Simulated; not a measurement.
Two structures of C$_{2}$H$_{10}$OSi, closed shell, reached by relaxing down either side of one saddle point (PBE0-D4/def2-TZVP). Energies are electronic, without zero-point energy. Program: an electronic-structure code. Basis: def2-TZVPP and def2-QZVPP. Cores are frozen in the correlated methods. Extrapolation: Hartree–Fock as exp(−7.88 √X), correlation as X^−2.97. First:

```
14
angstrom
Si -0.0472 0.2353 -0.3545
H 1.4249 0.2857 -0.6102
C -0.4615 -1.2742 0.6615
C -0.9523 0.2666 -1.9907
H -0.3855 1.4721 0.4140
H 2.3687 0.7064 1.5912
O 1.8915 0.7899 2.4210
H -1.5307 -1.3132 0.8842
H 0.0874 -1.2522 1.6053
H -0.1943 -2.1895 0.1274
H -2.0341 0.2659 -1.8357
H -0.6944 1.1577 -2.5674
H -0.6977 -0.6101 -2.5916
H 1.2252 1.4595 2.2458
```

Second:

```xyz
14
angstrom
Si -0.5435 0.4800 0.4744
H 3.0986 -0.9649 -0.6733
C -0.7098 -1.3255 0.8776
C -0.6780 0.7963 -1.3595
H -1.6098 1.2673 1.1659
H 2.6989 -0.5294 -0.2150
O 0.9410 0.9343 1.0556
H -1.6776 -1.7105 0.5460
H -0.6275 -1.4925 1.9538
H 0.0744 -1.9045 0.3832
H -1.6579 0.4860 -1.7334
H -0.5575 1.8576 -1.5926
H 0.0871 0.2403 -1.9079
H 1.1615 1.8655 1.0253
```

Which bonds change from the first to the second?

C₂H₈Si (C[SiH2]C) + H₂O → C₂H₈OSi (C[SiH](C)O) + H₂; bonds formed: Si1–O7, H2–H6; bonds broken: Si1–H2, H6–O7.

Give the saddle point's structure and its height above each. (An estimate is asked for; the value comes from the calculation.)

By the calculation: 41.01 kcal/mol above the first and 58.16 kcal/mol above the second (CCSD(T) at an estimated basis limit (MP2 extrapolated from triple and quadruple zeta, plus CCSD(T) − MP2 in triple zeta)).
```
14
angstrom
Si -0.1104 0.1692 0.2070
H 1.5022 -0.3589 -0.3076
C -0.5583 -1.5439 0.7977
C -0.4708 0.6333 -1.5740
H -1.1004 1.0536 0.9339
H 1.7991 0.4653 0.4713
O 1.2448 1.0236 1.2424
H -1.6442 -1.6539 0.8571
H -0.1553 -1.6983 1.8023
H -0.1477 -2.3183 0.1479
H -1.5457 0.7715 -1.7208
H 0.0153 1.5839 -1.8172
H -0.0960 -0.1160 -2.2737
H 1.2674 1.9889 1.2337
```

No T1 diagnostic of these runs exceeds 0.011.

For scale, one of the runs: CCSD(T)/def2-TZVPP, 275 basis functions, launched by `dft run in.yaml --threads 8 --pin off --events-out ev --progress --plain --max-ram 19148MiB`. Hardware: 8 CPU threads of an Intel Xeon, shared host. Wall time 110 s; peak host memory 7.5 GiB.
